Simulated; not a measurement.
Relaxation of ClH4O2Si2 (charge +1) (drawn as O[Si@]1(Cl)[OH+][SiH2]1). Method: PBE0-D3(BJ)/def2-TZVP, restricted.

Input:
```yaml
crystal:
  periodic: [false, false, false]
  atoms:
    - { symbol: Cl, position_ang: [1.229, 2.2436, 1.0586] }
    - { symbol: O, position_ang: [1.771, -0.171, -1.0839] }
    - { symbol: Si, position_ang: [-1.5167, -0.0316, -0.1947] }
    - { symbol: O, position_ang: [-0.2415, -0.5041, 0.8593] }
    - { symbol: Si, position_ang: [0.598, 0.6348, -0.1233] }
    - { symbol: H, position_ang: [2.4722, -0.4465, -0.4413] }
    - { symbol: H, position_ang: [-1.8527, -1.1173, -1.129] }
    - { symbol: H, position_ang: [-2.5031, 0.7836, 0.5293] }
    - { symbol: H, position_ang: [0.0438, -1.3915, 0.5249] }
basis:
  gaussian: { orbitals: def2-TZVP }
hamiltonian:
  xc: pbe0
  dispersion: d3bj
total_charge: 1
magnetization:
  spin_polarized: false
relax:
  f_tol: 0.004
  max_steps: 150
  escape_saddle: false
```

Output:

```
[...]
these checks for a lower state are left out or cut short: starts, cluster_reference, orbital_swaps, neighbouring_geometries, increment
integrals: 0.14 GiB planned
1282 factors; their error is unknown
mean field: 1.19 GiB planned
mean field -32420.69589508 eV, -1191.4385986073 hartree, gradient 9.0e-6 eV, S^2 0.000000; 0 other end points of the search recorded, 0 dependent functions left out
the calculation of the forces begins
reference -32420.69592786 eV, -1191.4385998120 hartree; 32, 32 occupied and 165, 165 virtual orbitals, 1282 factors
relax step  10: F+E_penalty+E_count = -32420.90776906 eV  Δ(F+E_penalty+E_count) = -5.447e-3 eV  max|allowed force component| = 6.771e-2 eV/Å  Δτ_max = 0.0633 Å  (30 SCF iters, accepted)
these checks for a lower state are left out or cut short: starts, cluster_reference, orbital_swaps, neighbouring_geometries, increment
integrals: 0.14 GiB planned
1282 factors; their error is unknown
mean field: 1.20 GiB planned
mean field -32420.69627127 eV, -1191.4386124320 hartree, gradient 8.2e-6 eV, S^2 0.000000; 0 other end points of the search recorded, 0 dependent functions left out
the calculation of the forces begins
reference -32420.69630408 eV, -1191.4386136376 hartree; 32, 32 occupied and 165, 165 virtual orbitals, 1282 factors
relax step  11: F+E_penalty+E_count = -32420.90821696 eV  Δ(F+E_penalty+E_count) = -4.479e-4 eV  max|allowed force component| = 2.409e-1 eV/Å  Δτ_max = 0.0458 Å  (30 SCF iters, accepted)
these checks for a lower state are left out or cut short: starts, cluster_reference, orbital_swaps, neighbouring_geometries, increment
integrals: 0.14 GiB planned
1282 factors; their error is unknown
mean field: 1.20 GiB planned
mean field evaluation 96: about -32420.6962 eV, gradient 4.7e-5 eV
mean field -32420.69619660 eV, -1191.4386096878 hartree, gradient 8.2e-6 eV, S^2 0.000000; 0 other end points of the search recorded, 0 dependent functions left out
the calculation of the forces begins
reference -32420.69622939 eV, -1191.4386108931 hartree; 32, 32 occupied and 165, 165 virtual orbitals, 1282 factors
relax step  12: F+E_penalty+E_count = -32420.90844713 eV  Δ(F+E_penalty+E_count) = -2.302e-4 eV  max|allowed force component| = 1.134e-1 eV/Å  Δτ_max = 0.0335 Å  (31 SCF iters, accepted)
these checks for a lower state are left out or cut short: starts, cluster_reference, orbital_swaps, neighbouring_geometries, increment
integrals: 0.14 GiB planned
1282 factors; their error is unknown
mean field: 1.20 GiB planned
mean field -32420.69771683 eV, -1191.4386655553 hartree, gradient 8.1e-6 eV, S^2 0.000000; 0 other end points of the search recorded, 0 dependent functions left out
the calculation of the forces begins
reference -32420.69774966 eV, -1191.4386667617 hartree; 32, 32 occupied and 165, 165 virtual orbitals, 1282 factors
relax step  13: F+E_penalty+E_count = -32420.90973111 eV  Δ(F+E_penalty+E_count) = -1.284e-3 eV  max|allowed force component| = 4.753e-2 eV/Å  Δτ_max = 0.0249 Å  (31 SCF iters, accepted)
these checks for a lower state are left out or cut short: starts, cluster_reference, orbital_swaps, neighbouring_geometries, increment
integrals: 0.14 GiB planned
1282 factors; their error is unknown
mean field: 1.20 GiB planned
mean field -32420.69784271 eV, -1191.4386701814 hartree, gradient 8.1e-6 eV, S^2 0.000000; 0 other end points of the search recorded, 0 dependent functions left out
the calculation of the forces begins
reference -32420.69787555 eV, -1191.4386713881 hartree; 32, 32 occupied and 165, 165 virtual orbitals, 1282 factors
relax step  14: F+E_penalty+E_count = -32420.90990762 eV  Δ(F+E_penalty+E_count) = -1.765e-4 eV  max|allowed force component| = 8.953e-2 eV/Å  Δτ_max = 0.0150 Å  (31 SCF iters, accepted)
these checks for a lower state are left out or cut short: starts, cluster_reference, orbital_swaps, neighbouring_geometries, increment
integrals: 0.14 GiB planned
1282 factors; their error is unknown
mean field: 1.20 GiB planned
mean field -32420.69813512 eV, -1191.4386809271 hartree, gradient 8.1e-6 eV, S^2 0.000000; 0 other end points of the search recorded, 0 dependent functions left out
the calculation of the forces begins
reference -32420.69816795 eV, -1191.4386821338 hartree; 32, 32 occupied and 165, 165 virtual orbitals, 1282 factors
relax step  15: F+E_penalty+E_count = -32420.91020874 eV  Δ(F+E_penalty+E_count) = -3.011e-4 eV  max|allowed force component| = 2.468e-2 eV/Å  Δτ_max = 0.0113 Å  (31 SCF iters, accepted)
these checks for a lower state are left out or cut short: starts, cluster_reference, orbital_swaps, neighbouring_geometries, increment
integrals: 0.14 GiB planned
1282 factors; their error is unknown
mean field: 1.20 GiB planned
mean field -32420.69818912 eV, -1191.4386829115 hartree, gradient 8.1e-6 eV, S^2 0.000000; 0 other end points of the search recorded, 0 dependent functions left out
the calculation of the forces begins
reference -32420.69822195 eV, -1191.4386841180 hartree; 32, 32 occupied and 165, 165 virtual orbitals, 1282 factors
relax step  16: F+E_penalty+E_count = -32420.91030384 eV  Δ(F+E_penalty+E_count) = -9.510e-5 eV  max|allowed force component| = 2.436e-2 eV/Å  Δτ_max = 0.0124 Å  (31 SCF iters, accepted)
these checks for a lower state are left out or cut short: starts, cluster_reference, orbital_swaps, neighbouring_geometries, increment
integrals: 0.14 GiB planned
1282 factors; their error is unknown
mean field: 1.20 GiB planned
mean field evaluation 128: about -32420.5859 eV, gradient 3.3e-1 eV
mean field -32420.69819431 eV, -1191.4386831025 hartree, gradient 8.1e-6 eV, S^2 0.000000; 0 other end points of the search recorded, 0 dependent functions left out
the calculation of the forces begins
reference -32420.69822714 eV, -1191.4386843088 hartree; 32, 32 occupied and 165, 165 virtual orbitals, 1282 factors
relax step  17: F+E_penalty+E_count = -32420.91032275 eV  Δ(F+E_penalty+E_count) = -1.892e-5 eV  max|allowed force component| = 7.832e-3 eV/Å  Δτ_max = 0.0038 Å  (33 SCF iters, accepted)
these checks for a lower state are left out or cut short: starts, cluster_reference, orbital_swaps, neighbouring_geometries, increment
integrals: 0.14 GiB planned
1282 factors; their error is unknown
mean field: 1.20 GiB planned
mean field -32420.69820564 eV, -1191.4386835187 hartree, gradient 9.4e-6 eV, S^2 0.000000; 0 other end points of the search recorded, 0 dependent functions left out
the calculation of the forces begins
reference -32420.69823846 eV, -1191.4386847248 hartree; 32, 32 occupied and 165, 165 virtual orbitals, 1282 factors
relax step  18: F+E_penalty+E_count = -32420.91032814 eV  Δ(F+E_penalty+E_count) = -5.387e-6 eV  max|allowed force component| = 6.131e-3 eV/Å  Δτ_max = 0.0020 Å  (24 SCF iters, accepted)
these checks for a lower state are left out or cut short: starts, cluster_reference, orbital_swaps, neighbouring_geometries, increment
integrals: 0.14 GiB planned
1282 factors; their error is unknown
mean field: 1.20 GiB planned
mean field -32420.69821573 eV, -1191.4386838894 hartree, gradient 2.5e-5 eV, S^2 0.000000; 0 other end points of the search recorded, 0 dependent functions left out
the calculation of the forces begins
reference -32420.69824855 eV, -1191.4386850955 hartree; 32, 32 occupied and 165, 165 virtual orbitals, 1282 factors
relax step  19: F+E_penalty+E_count = -32420.91033164 eV  Δ(F+E_penalty+E_count) = -3.502e-6 eV  max|allowed force component| = 3.563e-3 eV/Å  Δτ_max = 0.0011 Å  (23 SCF iters, accepted)
integrals: 0.14 GiB planned
1282 factors; their error is unknown
mean field: 1.20 GiB planned
mean field evaluation 160: about -32420.6982 eV, gradient 2.6e-2 eV
mean field -32420.69821573 eV, -1191.4386838894 hartree, gradient 2.5e-5 eV, S^2 0.000000; 1 other end points of the search recorded, 0 dependent functions left out
the calculation of the forces begins
reference -32420.69824855 eV, -1191.4386850955 hartree; 32, 32 occupied and 165, 165 virtual orbitals, 1282 factors
Total energy: -32420.91036446 eV, -1191.4464802117 hartree
Atom 0 at     1.331948     1.931555     1.162288 Å, force     0.000060    -0.001033     0.000151 eV/Å
Atom 1 at     1.771773    -0.169923    -1.004196 Å, force    -0.003563     0.000469     0.002730 eV/Å
Atom 2 at    -1.499430     0.030240    -0.357088 Å, force    -0.000087     0.000480     0.000214 eV/Å
Atom 3 at    -0.279562    -0.693977     0.764417 Å, force     0.001762     0.002331    -0.002311 eV/Å
Atom 4 at     0.671860     0.542123    -0.101316 Å, force    -0.000654    -0.001173    -0.002243 eV/Å
Atom 5 at     2.711390     0.036071    -0.986417 Å, force     0.002484     0.000359    -0.000192 eV/Å
Atom 6 at    -1.944300    -0.984497    -1.327389 Å, force    -0.000236    -0.000041    -0.000298 eV/Å
Atom 7 at    -2.554383     0.704023     0.418921 Å, force    -0.000358     0.000108    -0.000063 eV/Å
Atom 8 at    -0.209295    -1.395614     1.430680 Å, force     0.000593    -0.001501     0.002013 eV/Å
Dipole moment:    -0.400075    -0.499411     0.013381 e Å
```

Vibrations at the relaxed geometry, end of the output:

```
Atom 0 at     1.331948     1.931555     1.162288 Å, force     0.000053    -0.001082     0.000100 eV/Å
Atom 1 at     1.771773    -0.169923    -1.004196 Å, force    -0.003471     0.000430     0.002699 eV/Å
Atom 2 at    -1.499430     0.030240    -0.357088 Å, force    -0.000130     0.000481     0.000288 eV/Å
Atom 3 at    -0.279562    -0.693977     0.764417 Å, force     0.001749     0.002353    -0.002423 eV/Å
Atom 4 at     0.671860     0.542123    -0.101316 Å, force    -0.000682    -0.001120    -0.002179 eV/Å
Atom 5 at     2.711390     0.036071    -0.986417 Å, force     0.002471     0.000372    -0.000162 eV/Å
Atom 6 at    -1.944300    -0.984497    -1.327389 Å, force    -0.000214    -0.000046    -0.000279 eV/Å
Atom 7 at    -2.554383     0.704023     0.418921 Å, force    -0.000365     0.000108    -0.000064 eV/Å
Atom 8 at    -0.209295    -1.395614     1.430680 Å, force     0.000591    -0.001496     0.002019 eV/Å
Dipole moment:    -0.400074    -0.499413     0.013379 e Å
Vibrations: 113.26 139.40 224.09 240.33 282.81 285.42 390.82 445.38 485.83 596.39 625.57 693.49 760.44 799.58 924.72 945.59 1045.44 2287.14 2326.23 3725.31 3877.58 cm⁻¹, zero-point energy 1.315151 eV
```

Outcome: the intended bonds are there; minimum. Another start of this set ends 4.50 kcal/mol lower at this level ([H]/[O+]=[Si](\O)[SiH2]Cl; Cs). Bonds are judged by distance (1.2 times the sum of covalent radii, 1.32 for bridging hydrogen, 1.5 where pieces are held stiffly; atoms across a flat four-ring of two O, N, S or halogen bridges, and doubly bridged s-block atoms, are not joined).
